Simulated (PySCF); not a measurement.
## Electron correlation in Zn³⁺ (zinc, charge +3)

[Ar] 3d9, 2D determinant. Computed with PySCF 2.14 in aug-cc-pwCVTZ-DK with one added diffuse shell each of s, p, d, f, g type (11s10p8d5f4g, 152 functions), with scalar relativity by spin-free X2C-1e. Frozen: [Ar]; 9 electrons correlated.

```json
{"level": "CCSD", "correlation energy (mhartree)": "-336.50"}
{"level": "(T)", "correlation energy (mhartree)": "-6.37"}
{"level": "CCSD(T)", "correlation energy (mhartree)": "-342.87"}
```

Diagnostics: T1 = 0.0037, D1 = 0.0055, largest double amplitude 0.012.

Task: Is a single reference adequate?

Result: Yes: T1 lies below 0.03 and no double amplitude reaches 0.07.

The PySCF run behind this took 3 min of wall time on 2 threads of Intel Xeon Platinum 8488C. The host was shared with other jobs. Work shared with other runs, such as the integrals, isn't counted.
